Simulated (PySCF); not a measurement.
**Polarisability as a sum over states**

Compound: C₄H₁₃OPSi₂.
SMILES: `OCP1C[C@@H]([SiH3])[C@@H]1[SiH3]`

Theory: TDDFT CAM-B3LYP/def2-SVPD, vertical, gas phase, core orbitals frozen in the response in PySCF 2.14.0, density-fitted response routines. The structure is a single PBE0-D3(BJ)/def2-SVP conformer in the gas phase; no vibrational or solvent corrections.

Computed singlets:

```
state  E (eV)       f
   S1    5.39   0.034
   S2    5.94   0.072
   S3    6.39  0.0080
   S4    6.46   0.019
   S5    6.87   0.031
   S6    6.97  0.0053
   S7    7.04  0.0004
   S8    7.27   0.047
   S9    7.29   0.034
  S10    7.38   0.048
```

Build the mean polarisability up from these states and compare it with the full response value.

Each state adds f / ΔE² (ΔE in hartree, 27.2114 eV).

| state | f/ΔE² (au) | running sum (au) | running share of α (%) |
| --- | --- | --- | --- |
| S1 | 0.86 | 0.86 | 0.7 |
| S2 | 1.51 | 2.37 | 1.8 |
| S3 | 0.15 | 2.52 | 1.9 |
| S4 | 0.34 | 2.85 | 2.2 |
| S5 | 0.49 | 3.34 | 2.6 |
| S6 | 0.08 | 3.42 | 2.6 |
| S7 | 0.01 | 3.43 | 2.6 |
| S8 | 0.66 | 4.09 | 3.1 |
| S9 | 0.47 | 4.56 | 3.5 |
| S10 | 0.66 | 5.22 | 4.0 |

The full response gives 130.98 au (19.41 Å³), so 125.8 au comes from the higher roots of the same equations.

By how much does the contribution of these states grow at 632.8 nm?

With ω = 0.0720 hartree each state's term in the mean polarisability goes from f / ΔE² to f / (ΔE² − ω²); the sum over all 10 states goes from 5.22 to 5.78 au, a rise of 0.55 au.

The largest single term belongs to S2, which also has the largest f.

A one-level model with all 48 active electrons at a single energy would need ΔE = √(N/α) = 16.5 eV to give this α, against S1 at 5.39 eV.

Without π bonds the low states are Rydberg-like; a valence basis with one diffuse set may place them up to an eV too high.

Run time: the TDDFT CAM-B3LYP/def2-SVPD run behind this (21 atoms in its input) needed 3.9 min (wall time) on one thread of AMD EPYC 9R14, with a peak memory of 1.5 GiB. The host was shared, so the time is rough.
